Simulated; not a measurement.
Ideal-gas functions of F2H3SSi2 (`F[SiH](F)S[SiH2]`) radical at 500 K and 1 bar, from a frequency run at PBE0-D4/def2-TZVP.

Molar mass 129.26 g/mol, point group C1 (symmetry number 1), electronic degeneracy 2, moments of inertia 136.106, 311.075, 337.014 u Å². Harmonic wavenumbers (cm⁻¹, unscaled): 29, 79, 114, 218, 284, 360, 489, 537, 623, 673, 815, 831, 881, 915, 956, 2194, 2233, 2302.

Use S(trans) = R[1.5 ln M + 2.5 ln T − 1.1517]; rotational temperatures θ = 24.2544 K / I; S(rot) = R[ln(√π/σ · √(T³/θAθBθC)) + 1.5]; for each mode x = 1.438777 ν̃/T, S = R[x/(eˣ − 1) − ln(1 − e⁻ˣ)] and H = RT x/(eˣ − 1); 1 cm⁻¹ = 0.0119627 kJ/mol; R = 8.31446 J/(mol·K).

Q: By hand: the entropy, in J/(mol·K).

A: Translation 180.2. Rotation: θ = 0.1782, 0.078, 0.072 K, giving 123.5. Vibration, mode by mode: 28.97, 20.65, 17.62, 12.33, 10.22, 8.38, 6.13, 5.48, 4.49, 4.01, 2.90, 2.80, 2.50, 2.32, 2.11, 0.11, 0.10, 0.08, in all 131.2. Electronic 5.8. Sum 440.7 J/(mol·K).

Q: By hand: H − E and G − E in kJ/mol, counted from the electronic energy.

A: Zero-point energy ½ × 14533 × 0.0119627 = 86.9; thermal vibration 30.4; translation, rotation and pV give 4 RT = 16.6. H − E = 133.9 kJ/mol, and G − E = 133.9 − 500 × 440.7/1000 = -86.4 kJ/mol.

Vibration gives 30 % of the entropy, 67.2 J/(mol·K) of it from the modes under 150 cm⁻¹: soft modes count most, and the harmonic formula is weakest for them. The sum counts one conformer and one mirror image; others add a mixing term.

Wall-clock times of runs on this molecule (8 atoms): PBE0-D4/def2-TZVP relaxation, 82 s; PBE0-D4/def2-TZVP vibrational analysis, 2.5 min. They ran on 4 threads of Arm Neoverse V1. The hosts were shared, so the times are rough. The program was a development build.
